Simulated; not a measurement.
**Molecular dynamics of C$_{2}$H$_{7}$AlS**

Input file:

```yaml
crystal:
  periodic: [false, false, false]
  atoms:
    - { symbol: C, position_ang: [-0.528607, 1.574445, 0.085406] }
    - { symbol: S, position_ang: [1.006138, 0.618657, -0.03685] }
    - { symbol: C, position_ang: [0.369699, -0.877955, -0.963634] }
    - { symbol: Al, position_ang: [0.396681, -1.479079, 0.826365] }
    - { symbol: H, position_ang: [-0.348396, 2.445944, 0.71734] }
    - { symbol: H, position_ang: [-1.3368, 0.986451, 0.526928] }
    - { symbol: H, position_ang: [-0.84699, 1.921669, -0.900154] }
    - { symbol: H, position_ang: [1.12952, -1.168557, -1.686983] }
    - { symbol: H, position_ang: [-0.543671, -0.606909, -1.489005] }
    - { symbol: H, position_ang: [1.607663, -2.179679, 1.316384] }
    - { symbol: H, position_ang: [-0.839739, -1.292087, 1.624802] }
magnetization:
  spin_polarized: true
basis:
  gaussian: { orbitals: STO-3G }
hamiltonian:
  xc: { name: BHLYP }
  dispersion: d4
md:
  timestep: 0.5
  n_steps: 395
  ensemble: nve
  temperature: 2000.0
  initial_velocities: maxwell_boltzmann
  seed: 619584
  masses: [{ species: H, mass: 2.014 }]
```

Command:

```bash
$ dft run input.yaml --threads 1 --pin off --max-ram 2048MiB --backend cpu --events-out ev --progress --plain --runs-dir out
```

It starts from a relaxed structure.

Output, in part (step lines, the closing report, with atoms numbered from 0):

```
md step     0: t =     0.00 fs  T =  2000.0 K  F+E_penalty+E_count = -19394.92262358 eV  E_kin = 2.326680 eV  conserved = -19392.59594360 eV  (23 SCF iters)
[... lines left out ...]
Total energy: -19394.09448179 eV, -712.7198264163 hartree
Atom 0 at    -0.563736     1.677338     0.160430 Å, force     1.743769     0.614373    -0.267014 eV/Å
Atom 1 at     0.942453     0.597505     0.257790 Å, force     0.288136     1.422691     2.108277 eV/Å
Atom 2 at     0.786081    -0.638638    -1.061207 Å, force    -4.579855     0.614084    -0.146503 eV/Å
Atom 3 at     0.286038    -1.666428     0.519233 Å, force     0.532420     0.760162    -0.138153 eV/Å
Atom 4 at    -0.390251     2.487270     0.948871 Å, force    -0.530563    -1.209374    -1.553003 eV/Å
Atom 5 at    -1.426227     1.063173     0.446378 Å, force    -0.254781     0.482907    -0.436843 eV/Å
Atom 6 at    -0.609870     2.119382    -0.896695 Å, force    -0.426292    -0.681893     2.034810 eV/Å
Atom 7 at     1.652827    -0.523299    -1.673367 Å, force     0.617355    -0.509971    -0.894462 eV/Å
Atom 8 at    -0.182305    -0.220121    -1.582733 Å, force     2.631921    -1.692583     0.336384 eV/Å
Atom 9 at     1.124257    -2.441348     1.483751 Å, force     0.364395     0.142959    -0.609655 eV/Å
Atom 10 at    -1.124484    -1.572452     0.941977 Å, force    -0.386504     0.056644    -0.433837 eV/Å
Dipole moment:    -0.090951     0.241889    -0.182838 e Å
```

The steps, from the saved trajectory:

```json
{"time (fs)": "0.0", "T (K)": "2000", "potential energy less start (eV)": "0.000", "conserved less start (meV/atom)": "0.00"}
{"time (fs)": "6.5", "T (K)": "932", "potential energy less start (eV)": "1.247", "conserved less start (meV/atom)": "0.43"}
{"time (fs)": "13.0", "T (K)": "1346", "potential energy less start (eV)": "0.761", "conserved less start (meV/atom)": "0.04"}
{"time (fs)": "19.5", "T (K)": "1164", "potential energy less start (eV)": "0.977", "conserved less start (meV/atom)": "0.42"}
{"time (fs)": "26.0", "T (K)": "1165", "potential energy less start (eV)": "0.974", "conserved less start (meV/atom)": "0.22"}
{"time (fs)": "32.5", "T (K)": "903", "potential energy less start (eV)": "1.282", "conserved less start (meV/atom)": "0.52"}
{"time (fs)": "39.0", "T (K)": "1509", "potential energy less start (eV)": "0.574", "conserved less start (meV/atom)": "0.27"}
{"time (fs)": "45.5", "T (K)": "981", "potential energy less start (eV)": "1.192", "conserved less start (meV/atom)": "0.56"}
{"time (fs)": "52.0", "T (K)": "1125", "potential energy less start (eV)": "1.021", "conserved less start (meV/atom)": "0.36"}
{"time (fs)": "58.5", "T (K)": "1197", "potential energy less start (eV)": "0.940", "conserved less start (meV/atom)": "0.56"}
{"time (fs)": "65.0", "T (K)": "1038", "potential energy less start (eV)": "1.122", "conserved less start (meV/atom)": "0.33"}
{"time (fs)": "71.5", "T (K)": "853", "potential energy less start (eV)": "1.341", "conserved less start (meV/atom)": "0.60"}
{"time (fs)": "78.0", "T (K)": "1545", "potential energy less start (eV)": "0.533", "conserved less start (meV/atom)": "0.36"}
{"time (fs)": "84.5", "T (K)": "1062", "potential energy less start (eV)": "1.097", "conserved less start (meV/atom)": "0.62"}
{"time (fs)": "91.0", "T (K)": "883", "potential energy less start (eV)": "1.305", "conserved less start (meV/atom)": "0.49"}
{"time (fs)": "97.5", "T (K)": "1335", "potential energy less start (eV)": "0.780", "conserved less start (meV/atom)": "0.52"}
{"time (fs)": "104.0", "T (K)": "1010", "potential energy less start (eV)": "1.158", "conserved less start (meV/atom)": "0.49"}
{"time (fs)": "110.5", "T (K)": "702", "potential energy less start (eV)": "1.518", "conserved less start (meV/atom)": "0.66"}
{"time (fs)": "117.0", "T (K)": "1193", "potential energy less start (eV)": "0.945", "conserved less start (meV/atom)": "0.57"}
{"time (fs)": "123.5", "T (K)": "1233", "potential energy less start (eV)": "0.899", "conserved less start (meV/atom)": "0.67"}
{"time (fs)": "130.0", "T (K)": "935", "potential energy less start (eV)": "1.246", "conserved less start (meV/atom)": "0.64"}
{"time (fs)": "136.5", "T (K)": "1234", "potential energy less start (eV)": "0.899", "conserved less start (meV/atom)": "0.64"}
{"time (fs)": "143.0", "T (K)": "947", "potential energy less start (eV)": "1.231", "conserved less start (meV/atom)": "0.55"}
{"time (fs)": "149.5", "T (K)": "892", "potential energy less start (eV)": "1.296", "conserved less start (meV/atom)": "0.64"}
{"time (fs)": "156.0", "T (K)": "1154", "potential energy less start (eV)": "0.990", "conserved less start (meV/atom)": "0.51"}
{"time (fs)": "162.5", "T (K)": "1185", "potential energy less start (eV)": "0.954", "conserved less start (meV/atom)": "0.54"}
{"time (fs)": "169.0", "T (K)": "785", "potential energy less start (eV)": "1.419", "conserved less start (meV/atom)": "0.54"}
{"time (fs)": "175.5", "T (K)": "1475", "potential energy less start (eV)": "0.615", "conserved less start (meV/atom)": "0.39"}
{"time (fs)": "182.0", "T (K)": "1244", "potential energy less start (eV)": "0.884", "conserved less start (meV/atom)": "0.46"}
{"time (fs)": "188.5", "T (K)": "980", "potential energy less start (eV)": "1.192", "conserved less start (meV/atom)": "0.46"}
{"time (fs)": "195.0", "T (K)": "1134", "potential energy less start (eV)": "1.012", "conserved less start (meV/atom)": "0.42"}
```

The run went to its last step. The conserved energy stayed within 0.78 meV per atom of its start (net change 0.47 meV per atom), so the integration is sound. The temperature averaged 0.56 of the 2000 K drawn at the start: a run that starts near a minimum puts about half its kinetic energy into the potential. A run of 0.2 ps of so small a system gives no equilibrium averages. Limits of this set-up: minimal basis.

The same pairs are bonded in the first frame and the last. Pairs count as bonded within 1.25 times the sum of covalent radii (0.12 Å more for H–H).

Last frame:

```xyz
11
Properties=species:S:1:pos:R:3
C -0.564 1.677 0.160
S 0.943 0.598 0.258
C 0.786 -0.639 -1.061
Al 0.286 -1.666 0.519
H -0.390 2.487 0.949
H -1.426 1.063 0.446
H -0.610 2.119 -0.897
H 1.653 -0.523 -1.673
H -0.182 -0.220 -1.583
H 1.124 -2.441 1.484
H -1.125 -1.573 0.942
```

Time of the run: 19 min on 1 thread of Arm Neoverse V1 (shared host), peak memory 0.13 GiB.
